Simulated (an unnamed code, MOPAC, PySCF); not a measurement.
Complex: PH3 (SMILES P) (first 4 atoms) with HI (SMILES I); geometry from B3LYP-D3(BJ)/def2-TZVP, rigid monomers moved along the line of their centres of mass till P1···H6 is 3.61 Å.
(charge 0, multiplicity 1):
```csv
atom,x (Å),y (Å),z (Å)
P,-0.4959,-0.5533,0.4139
H,-1.8481,-0.6696,0.0101
H,-0.1615,0.3996,-0.5789
H,-0.0545,-1.6663,-0.3421
I,0.8077,0.1013,5.4504
H,0.4069,-0.1031,3.8831
```

Counterpoise-corrected where a basis set is named; no monomer relaxation.

Frozen-core correlation. Filled d and f shells under p-block atoms count as core. The state reached by AM1 isn't checked.

The values were computed with the unnamed code (Gaussian orbitals); MOPAC for AM1 (differences of heats of formation); PySCF for the dispersion terms. Values without a source in brackets are computed. In def2 rows elements past Kr take small-core potentials, without spin–orbit coupling.

| level | interaction energy (kcal/mol) |
|---|---|
| AM1 | -0.99 |
| HF/def2-SVPD | -0.82 |
| HF/def2-TZVPPD | -0.71 |
| PBE0/def2-TZVPPD | -1.02 |
| PBE0-D3(BJ)/def2-TZVPPD | (withheld) |
| wB97M-V/def2-TZVPPD | -1.10 |
| SCS-MP2/def2-SVPD | -1.11 |
| SCS-MP2/def2-QZVPPD | -1.09 |
| CCSD(T)/def2-SVPD | -1.14 |

**Question.** Complete the blanks.

**Answer.** 
- PBE0-D3(BJ)/def2-TZVPPD, interaction energy (kcal/mol): -1.40

The unnamed code is a program for electronic structure.
